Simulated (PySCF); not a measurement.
H$_{6}$BN, triplet, at the geometry of the source list (a higher spin typed on purpose: for a closed-shell molecule this is an excited state); MP2/6-31G (PySCF).

The PySCF input:
```python
from pyscf import gto, scf, mp

mol = gto.Mole()
mol.atom = '''
    B    -0.824500    0.108500   -0.017900
    N     0.820900   -0.110000    0.018300
    H    -1.225800   -0.630900   -0.859700
    H    -0.985700    1.257400   -0.288300
    H    -1.207600   -0.172300    1.073800
    H     1.018100   -1.066800    0.287500
    H     1.215800    0.535400    0.692800
    H     1.188900    0.078800   -0.906600
'''
mol.basis = '6-31g'
mol.charge = 0
mol.spin = 2
mol.verbose = 5
mol.build()

mf = scf.UHF(mol)
mf.kernel()

pt = mp.MP2(mf)
pt.kernel()
print('E(MP2) = %.10f' % pt.e_tot)
mf.analyze()
```

The log (banner, timings and long lists left out):

```
PySCF version 2.14.0

[INPUT] verbose = 5
[INPUT] max_memory = 4000
[INPUT] num. atoms = 8
[INPUT] num. electrons = 18
[INPUT] charge = 0
[INPUT] spin (= nelec alpha-beta = 2S) = 2
[INPUT] symmetry False subgroup None
[INPUT] Mole.unit = angstrom
[INPUT] Symbol           X                Y                Z      unit          X                Y                Z       unit  Magmom
[...]
[INPUT] ---------------- BASIS SET ----------------
[INPUT] l, kappa, [nprim/nctr], expnt,             c_1 c_2 ...
[INPUT] H
[...]
                                2.8253937         0.23472695
                                0.6401217         0.81375733
[...]
[INPUT] B
[...]
                                310.64957         0.0142515
                                70.683033         0.0695516
                                19.86108          0.2325729
                                6.2993048         0.4670787
                                2.127027          0.3634314
[...]
                                1.1903377         -0.1307889
                                0.3594117         1.1309444
[...]
                                1.1903377         0.3078467
                                0.3594117         0.7434568
[...]
[INPUT] N
[...]
                                627.4579          0.013995
                                142.9021          0.068587
                                40.23433          0.232241
                                12.82021          0.46907
                                4.390437          0.360455
[...]
                                2.71628           -0.169118
                                0.772218          1.145852
[...]
                                2.71628           0.323907
                                0.772218          0.740895
[...]
nuclear repulsion = 40.7637439694102
number of shells = 22
number of NR pGTOs = 68
number of NR cGTOs = 30
basis = 6-31g
ecp = {}

******** <class 'pyscf.scf.uhf.UHF'> ********
method = UHF
initial guess = minao
damping factor = 0
level_shift factor = 0
DIIS = <class 'pyscf.scf.diis.CDIIS'>
diis_start_cycle = 1
diis_space = 8
diis_damp = 0
SCF conv_tol = 1e-09
SCF conv_tol_grad = None
SCF max_cycles = 50
direct_scf = True
direct_scf_tol = 1e-13
number electrons alpha = 10  beta = 8
Set gradient conv threshold to 3.16228e-05
E1 = -189.77508666819514  E2 = 66.41251920721369  Ecoul = 79.01495189524593  Exc = -12.602432688032238
init E= -82.5988234915713
cond(S) = 493.5865162952363

  alpha mo_energy =
[-15.66154695  -7.68492838  -1.5135094   -0.90108561  -0.62651731
  -0.62640273  -0.41432164  -0.35394006  -0.35366393   0.11878107
   0.24251664   0.24270069   0.25299565   0.28194396   0.28253373
   0.28666321   0.56948695   0.56960009   0.61152009   0.84990549
   0.94284209   0.94381822   1.05428818   1.13919514   1.15019637
   1.15039385   1.20568697   1.23025483   1.23085574   1.75300005]
  beta  mo_energy =
[-15.66154695  -7.68492838  -1.5135094   -0.90108561  -0.62651731
  -0.62640273  -0.41432164  -0.35394006  -0.35366393   0.11878107
   0.24251664   0.24270069   0.25299565   0.28194396   0.28253373
   0.28666321   0.56948695   0.56960009   0.61152009   0.84990549
   0.94284209   0.94381822   1.05428818   1.13919514   1.15019637
   1.15039385   1.20568697   1.23025483   1.23085574   1.75300005]
multiplicity <S^2> = 2  2S+1 = 3
E1 = -189.80478211167917  E2 = 66.81306688677299  Ecoul = 79.2109213602946  Exc = -12.397854473521619
cycle= 1 E= -82.227971255496  delta_E= 0.371  |g|= 0.176  |ddm|= 4.97

  alpha mo_energy =
[-15.64015868  -7.67193724  -1.26832203  -0.83653198  -0.73087622
  -0.72002854  -0.59672166  -0.57257736  -0.49873672  -0.07233345
   0.23309865   0.24089916   0.24430389   0.2649964    0.27890086
   0.3254482    0.53963818   0.56759693   0.61761666   0.84003066
   0.91927144   0.93603686   1.05846871   1.12615573   1.17495811
   1.17819025   1.1876416    1.2083529    1.29297036   1.75596854]
  beta  mo_energy =
[...]
converged SCF energy = -82.2626007327683  <S^2> = 2.0225673  2S+1 = 3.0150073
E(UMP2) = -82.4545521949779  E_corr = -0.191951462209569
E(SCS-UMP2) = -82.4568836875377  E_corr = -0.194282954769337
E(MP2) = -82.4545521950
Total Energy =                         -82.262600732768334
[...]
0 B 2pz         -0.01967   0.11034  -0.24345  -0.23530   0.00560
0 B 3px          0.01012   0.05962  -0.02380   0.06430   0.06764
0 B 3py          0.05606  -0.05668  -0.16747   0.11973  -0.00903
0 B 3pz         -0.03439  -0.06540   0.15275   0.13894   0.00063
1 N 1s          -0.00000   0.00133   0.00006   0.00054   0.00253
1 N 2s           0.00275  -0.24019  -0.01090  -0.08493  -0.00971
1 N 3s          -0.00141   0.31658   0.01512   0.13018   0.89971
1 N 2px         -0.04246  -0.14517  -0.01107  -0.03549   0.05988
1 N 2py         -0.31920   0.01078  -0.03159   0.02741  -0.00849
1 N 2pz          0.19688  -0.01570   0.02269   0.02839   0.00007
1 N 3px          0.04805   0.34337  -0.01683   0.14485  -0.25404
1 N 3py          0.34723  -0.12706  -0.21548   0.17431   0.02917
1 N 3pz         -0.22523  -0.08898   0.21649   0.18763  -0.01068
2 H 1s           0.00202   0.02222   0.00301  -0.34166   0.02794
2 H 2s          -0.00596  -0.05572  -0.00827   0.71243  -0.06251
3 H 1s          -0.01671  -0.15452  -0.27623   0.06409   0.02411
3 H 2s           0.03178   0.29486   0.54261  -0.13159  -0.05561
4 H 1s           0.00339  -0.17918   0.26239   0.06694   0.02380
4 H 2s          -0.00597   0.34342  -0.51354  -0.13897  -0.05467
5 H 1s          -0.34124   0.17347   0.01332   0.05033   0.01356
5 H 2s           0.55553  -0.28195   0.08065  -0.13700   0.17183
6 H 1s           0.08524   0.16572   0.01242   0.06256   0.01319
6 H 2s          -0.14071  -0.33708  -0.02417  -0.00236   0.17087
7 H 1s           0.24930   0.17188  -0.00295   0.05590   0.01323
7 H 2s          -0.40225  -0.27061  -0.09676  -0.14828   0.17327

To work with the spin densities directly, `use mulliken_meta_spin()` only printing them here.

 ** Mulliken spin pop alpha/beta on meta-lowdin orthogonal AOs **
 ** Mulliken Spin Density (per AO)  **
spin_pop of  0 B 1s       -0.00001
spin_pop of  0 B 2s       -0.03256
spin_pop of  0 B 3s        0.00272
spin_pop of  0 B 2px       0.17167
spin_pop of  0 B 2py       0.18814
spin_pop of  0 B 2pz       0.17339
spin_pop of  0 B 3px       0.03245
spin_pop of  0 B 3py       0.00606
spin_pop of  0 B 3pz       0.00490
spin_pop of  1 N 1s        0.00000
spin_pop of  1 N 2s        0.23675
spin_pop of  1 N 3s        0.03359
spin_pop of  1 N 2px      -0.01984
spin_pop of  1 N 2py      -0.01929
spin_pop of  1 N 2pz      -0.01923
spin_pop of  1 N 3px      -0.00011
spin_pop of  1 N 3py       0.00013
spin_pop of  1 N 3pz       0.00011
spin_pop of  2 H 1s       -0.02437
spin_pop of  2 H 2s        0.00368
spin_pop of  3 H 1s        0.33818
spin_pop of  3 H 2s        0.00714
spin_pop of  4 H 1s        0.34130
spin_pop of  4 H 2s        0.00717
spin_pop of  5 H 1s        0.14415
spin_pop of  5 H 2s        0.04935
spin_pop of  6 H 1s        0.13748
spin_pop of  6 H 2s        0.04958
spin_pop of  7 H 1s        0.13967
spin_pop of  7 H 2s        0.04780
 ** Mulliken Spin Density (per atom)  **
spin density of  0 B =      0.54675
spin density of  1 N =      0.21210
spin density of  2 H =     -0.02068
spin density of  3 H =      0.34532
spin density of  4 H =      0.34847
spin density of  5 H =      0.19351
spin density of  6 H =      0.18706
spin density of  7 H =      0.18747
 ** Mulliken pop alpha/beta on meta-lowdin orthogonal AOs **
 ** Mulliken pop       alpha | beta **
[...]
In total            10.00000 | 8.00000
 ** Mulliken atomic charges   ( Nelec_alpha | Nelec_beta ) **
charge of  0B =     -0.26356  (     2.90516      2.35841 )
charge of  1N =     -0.45130  (     3.83170      3.61960 )
charge of  2H =      0.01118  (     0.48407      0.50475 )
charge of  3H =      0.19015  (     0.57758      0.23227 )
charge of  4H =      0.19215  (     0.57816      0.22969 )
charge of  5H =      0.10960  (     0.54195      0.34845 )
charge of  6H =      0.09799  (     0.54454      0.35748 )
charge of  7H =      0.11380  (     0.53684      0.34936 )
Dipole moment(X, Y, Z, Debye): -0.86968,  0.78373,  0.65896
```
